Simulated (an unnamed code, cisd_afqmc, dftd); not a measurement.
System: H$_{2}$PO$_{3}$, charge 0, doublet. H2PO3 (SMILES O=[P](O)O, doublet).
B3LYP-D3(BJ)/def2-TZVP minimum from the unnamed code:
```
P
O 1 1.4786
O 1 1.6127 2 117.07
H 3 0.9666 1 111.41 2 39.71
O 1 1.6127 2 117.07 3 -114.37
H 5 0.9666 1 111.41 2 -39.71
```
Charge 0, spin multiplicity 2.

Quantity: enthalpy of formation at 298 K (by atomisation, with harmonic B3LYP-D3(BJ) thermal terms and the atoms' measured values of the G2/97 table; no spin-orbit terms), in kJ/mol. UHF or UKS for unpaired electrons; spin-orbit terms are left out. Cores are frozen in correlated methods. Rows without X2C or -DK are non-relativistic. AFQMC/CISD: phaseless, guided by CISD from CCSD amplitudes; bars are statistical, one sigma. Outlying blocks are dropped, and bars are widened where a walk drifts. Over all cases where full CI ran beside it in this data, AFQMC minus full CI had a median of +0.1 mEh and passed +0.4 mEh in a tenth of the cases. CBS(X,Y): correlation extrapolated as X^-3, Hartree-Fock from the larger set (Q,5: extrapolated as (X+1)exp(-9√X)). A bracket is a step between two methods taken in the basis named. Functionals run without relativity, which enters their misses. Double hybrids freeze cores in their MP2 part. '+ core + X2C': CCSD(T) terms for core correlation (cc-pwCVTZ, 1s frozen past Ne) and scalar relativity (cc-pVTZ-DK). For partners of very few electrons the exact lower level stands in for a higher one.

```tsv
level	program	enthalpy of formation at 298 K (kJ/mol)
PBE0-D3(BJ)/def2-TZVPD	unnamed code + dftd3	-628.6
B2GP-PLYP/def2-TZVPD	unnamed code	-609.2
MP2/cc-pV(T+d)Z	unnamed code	-655.2
CCSD/cc-pV(Q+d)Z	unnamed code	-557.4
AFQMC/CISD/cc-pV(T+d)Z	cisd_afqmc	-553.0 ± 1.5
CCSD(T)/CBS(cc-pV(T+d)Z,cc-pV(Q+d)Z) + [AFQMC/CISD - CCSD(T)]/cc-pV(T+d)Z	unnamed code + cisd_afqmc	-661.7 ± 1.5
CCSD(T)/CBS(cc-pV(Q+d)Z,cc-pV(5+d)Z) + [AFQMC/CISD - CCSD(T)]/cc-pV(T+d)Z + core + X2C	unnamed code + cisd_afqmc	-665.7 ± 1.5
```
